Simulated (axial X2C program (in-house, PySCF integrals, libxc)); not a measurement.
Spin–orbit effects down a group: molecules with H, CCSD(T)

Computed with an in-house relativistic program for diatomic molecules, spin-free (one-electron X2C) or two-component (2c: spin–orbit coupling with atomic mean-field Coulomb and Gaunt terms, which also bring small scalar terms), in Dyall basis sets with cores contracted in-house; open shells are unrestricted.

Basis sets: Ba dyall-cv3z, Ca dyall-cv3z, H dyall-v3z, Mg dyall-cv3z, Ra dyall-cv3z, Sr dyall-cv3z. Frozen shells (counts by l): MgH Mg 2s1p, H none, 3 electrons correlated; CaH Ca 2s1p, H none, 11 electrons correlated; SrH Sr 3s2p1d, H none, 11 electrons correlated; BaH Ba 4s3p2d, H none, 11 electrons correlated; RaH Ra 5s4p3d1f, H none, 11 electrons correlated. Coupled cluster in natural virtuals with an MP2 remainder. Where the outer core of a metal is frozen, bonds come out longer and ionisation energies lower. Frozen cores can differ along the series, which adds to the trend.

| molecule | spin-free state | Re (Å) | ωe (cm⁻¹) | De (eV) | 2c state | Re 2c (Å) | ωe 2c (cm⁻¹) | De 2c (eV) |
| --- | --- | --- | --- | --- | --- | --- | --- | --- |
| MgH | M_S = 1/2, Λ = 0 | 1.739 | 1489.4 | 1.40 | Ω = 1/2 | 1.739 | 1489.3 | 1.40 |
| CaH | M_S = 1/2, Λ = 0 | 2.016 | 1289.9 | 1.69 | Ω = 1/2 | 2.016 | 1286.5 | 1.69 |
| SrH | M_S = 1/2, Λ = 0 | 2.157 | 1196.3 | 1.66 | Ω = 1/2 | 2.157 | 1196.5 | 1.67 |
| BaH | M_S = 1/2, Λ = 0 | 2.251 | 1144.7 | 1.97 | Ω = 1/2 | 2.249 | 1146.2 | 1.98 |
| RaH | M_S = 1/2, Λ = 0 | 2.353 | 1091.9 | 1.59 | Ω = 1/2 | 2.345 | 1100.2 | 1.61 |

**Question.** Work out the shifts from the spin-free to the two-component result.

**Answer.** 

| molecule | 2c state | ΔRe (Å) | Δωe (cm⁻¹) | ΔDe (eV) |
| --- | --- | --- | --- | --- |
| MgH | Ω = 1/2 | 0.000 | -0.1 | 0.00 |
| CaH | Ω = 1/2 | 0.000 | noise | 0.00 |
| SrH | Ω = 1/2 | 0.000 | noise | 0.01 |
| BaH | Ω = 1/2 | -0.002 | noise | 0.01 |
| RaH | Ω = 1/2 | -0.008 | noise | 0.02 |

Shifts of one unit in the last digit are rounding. Where the truncated virtual spaces of the two runs make Δωe unreliable it is marked noise.

Each entry is the lowest single determinant of a limited PBE0 search at one distance. De goes to single-determinant-based atoms at the same level (for ions the charge split of lowest energy) and is withheld (n/a) where an atom does not fit its ground term or J level. Main or longest-lived isotopes.

Cost: 10 timed runs behind this (inputs of 2 atoms) needed 0.94 to 47 s of wall time each (median 22 s), on one thread of AMD EPYC 7B13 (Zen 3) or Arm Neoverse V2. The hosts were shared with other jobs.
